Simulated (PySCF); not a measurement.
Z-matrix (Å, degrees):
```
Br
```
Charge 0, spin multiplicity 2.

### Question
What highest occupied spin orbital energy and total energy does PBE0-D4/def2-TZVP run with PySCF give?

### Answer

The highest occupied spin orbital is -8.76 eV and the total energy is -2573.8119 Ha.
